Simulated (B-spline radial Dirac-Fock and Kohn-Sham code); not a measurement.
**M4 emission of Cf⁴⁺**

System: californium as Cf⁴⁺, [Rn] 5f8, inside a Watson sphere of charge -4 and radius 2.7 Å (a model of the Madelung potential; inside it an electron's potential energy is raised by 21.3 eV).

Calculated with a B-spline atomic structure program, using independent-particle radiative and Coulomb Auger rates from relativistic LDA hole-state orbitals, with Dirac-Fock energies.

```csv
line,multipole,energy (eV),rate (s⁻¹),share (%)
Mζ2,E1,2856.1,1.65e+13,3.93
M4-N3,E1,3189.3,1.32e+12,0.314
Mβ,E1,3948.1,3.73e+14,88.5
M4-O2,E1,4144.6,4.03e+12,0.957
M4-O3,E1,4228.0,3.25e+11,0.0773
M4-P2,E1,4459.4,7.60e+11,0.181
M4-O6,E1,4486.9,2.52e+13,5.99
```

The listed lines hold 99.9 % of the radiative rate. The radiative width is 0.277 eV in the length form and 0.279 eV in the velocity form; the two differ because the transition energies are not eigenvalue differences of the potential that gave the orbitals.
